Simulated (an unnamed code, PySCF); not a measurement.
Molecule: C₂H₈NSi, charge 0, multiplicity 2. It need not be the lowest isomer of its formula. 
Structure (B3LYP-D3(BJ)/def2-TZVP (unnamed code) minimum search):
```
N
C 1 1.4498
H 2 1.0897 1 110.44
H 2 1.0959 3 108.05 1 120.66
H 2 1.0976 3 108.27 4 116.37
C 1 1.4498 2 113.73 3 178.90
H 6 1.0897 1 110.44 2 -178.90
H 6 1.0959 7 108.05 1 -120.66
H 6 1.0976 7 108.27 8 -116.37
Si 1 1.7311 2 122.01 3 -17.84
H 10 1.4930 1 106.32 2 40.26
H 10 1.4930 11 110.34 3 -140.38
```
Charge 0, spin multiplicity 2.

Total electronic energies in hartree. Cores are frozen in the correlated levels unless marked. UHF or UKS for open shells. Spin-orbit coupling is left out. No relativistic terms. CBS(X,Y): correlation extrapolated as X^-3; Hartree-Fock from the larger set. [CCSD(T)-MP2]/basis is that difference in the basis named.

| level | program | energy (Eh) |
|---|---|---|
| HF/aug-cc-pV(D+d)Z | unnamed code | -423.75646 |
| PBE-D4/def2-TZVPD | unnamed code + dftd4 | -424.95985 |
| BLYP-D4/def2-TZVPD | unnamed code + dftd4 | -425.23359 |
| BLYP/def2-TZVPD | unnamed code | -425.21345 |
| revPBE-D3(BJ)/def2-TZVPD | unnamed code + dftd3 | -425.20634 |
| revPBE/def2-TZVPD | unnamed code | -425.18274 |
| r2SCAN-D4/def2-TZVPD | unnamed code + dftd4 | -425.17892 |
| B97M-V/def2-TZVPD | unnamed code | -425.20008 |
| PBE0-D4/def2-TZVP | unnamed code + dftd4 | -425.00512 |
| PBE0-D4/def2-TZVPD | unnamed code + dftd4 | -425.00616 |
| PBE0/def2-TZVPD | unnamed code | -424.99861 |
| r2SCAN0/def2-TZVPD | unnamed code | -425.15991 |
| M06-2X/def2-TZVPD | PySCF | -425.19589 |
| HSE06-D3(BJ)/def2-TZVPD | unnamed code + dftd3 | -424.98993 |
| CAM-B3LYP/def2-TZVPD | unnamed code | -425.21959 |
| LC-wPBE-D4/def2-TZVPD | unnamed code + dftd4 | -425.12337 |
| B2GP-PLYP-D4/def2-TZVPD | unnamed code + dftd4 | -424.96951 |
| B2PLYP/def2-TZVPD | unnamed code | -425.03495 |
| MP2/STO-3G | unnamed code | -418.94984 |
| SCS-MP2/6-31G* | unnamed code | -424.20856 |
| SCS-MP2/aug-cc-pV(D+d)Z | unnamed code | -424.33338 |
| CCSD/cc-pV(D+d)Z | unnamed code | -424.35412 |
| RI-MP2/CBS(cc-pV(T+d)Z,cc-pV(Q+d)Z)+[CCSD(T)-MP2]/cc-pV(T+d)Z | unnamed code | -424.6444 |

Totals of different functionals don't rank their quality; only differences between species are comparable.
